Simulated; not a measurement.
`[OH][Al]([F])[ZnH]` + HCl → `[OH][Al]([F])[Cl]` + `[ZnH2]` at 400 K and 1 bar (cleavage of the Al–Zn bond).

Computed with an electronic-structure code on PBE0-D4/def2-TZVP structures; ΔE is electronic, products minus reactants. CCSD(T)/CBS is the MP2 limit (def2-TZVPP, def2-QZVPP) plus CCSD(T) − MP2 in def2-TZVPP, frozen cores. This one scheme is used for every species. Scalar relativity is left out up to krypton. One conformer a species, not always the lowest.

| species | CCSD(T)/CBS energy (Eh) | H − E (kJ/mol) | S (J/(mol·K)) |
| --- | --- | --- | --- |
| `[OH][Al]([F])[ZnH]` | -2196.69547 | 89.1 | 368.0 |
| HCl | -460.38127 | 29.6 | 195.4 |
| `[OH][Al]([F])[Cl]` | -877.57483 | 71.8 | 334.8 |
| `[ZnH2]` | -1779.54550 | 43.9 | 212.3 |

H − E and S are ideal-gas, rigid-rotor, harmonic terms from PBE0-D4/def2-TZVP, for one conformer and one mirror image of each species. 1 Eh = 2625.50 kJ/mol, R = 8.31446 J/(mol·K).

**Question.** By hand: ΔE, ΔH, ΔS and ΔG.

**Answer.** ΔE = (-877.57483) + (-1779.54550) − (-2196.69547) − (-460.38127) = -0.04359 Eh = -114.4 kJ/mol. Δ(H − E) = 71.8 + 43.9 − 89.1 − 29.6 = -3.0, so ΔH = -117.4 kJ/mol. ΔS = 334.8 + 212.3 − 368.0 − 195.4 = -16.3 J/(mol·K). ΔG = -117.4 − 400 × (-16.3)/1000 = -110.9 kJ/mol.

**Question.** By hand: the equilibrium constant, and the temperature at which ΔG would vanish if ΔH and ΔS stayed fixed.

**Answer.** log₁₀ K = −ΔG/(RT ln 10) = 14.5. ΔG = 0 at ΔH/ΔS = 7202 K, far beyond where these terms or the molecules hold.

ΔH outweighs TΔS. A doubt of 5 kJ/mol in ΔE shifts log₁₀ K by 0.7 here. Other conformers and mirror images would add mixing entropy, several J/(mol·K) or more a flexible species. These are equilibria of isolated gas molecules and say nothing of rates. Largest T1 diagnostic: 0.016 (customary marks: 0.02 for closed shells, 0.045 for open ones).

Wall-clock times of runs on species here (2 to 6 atoms): CCSD(T)/def2-TZVPP single point (2 runs), 0.25 to 1.7 s each on 2 threads, plus one NVIDIA H100 GPU for one of the runs; PBE0-D4/def2-TZVPP single point (4 runs), 0.2 to 3.7 s each on 2 threads; PBE0-D4/def2-TZVP relaxation (4 runs), 0.65 to 62 s each on 2 threads; PBE0-D4/def2-TZVP vibrational analysis (4 runs), 1.5 s to 1.8 min each on 2 threads. They ran on AMD EPYC 7R13 or Arm Neoverse V1 (where recorded). Some hosts and some GPUs were shared, so the times are rough. The program was a development build.
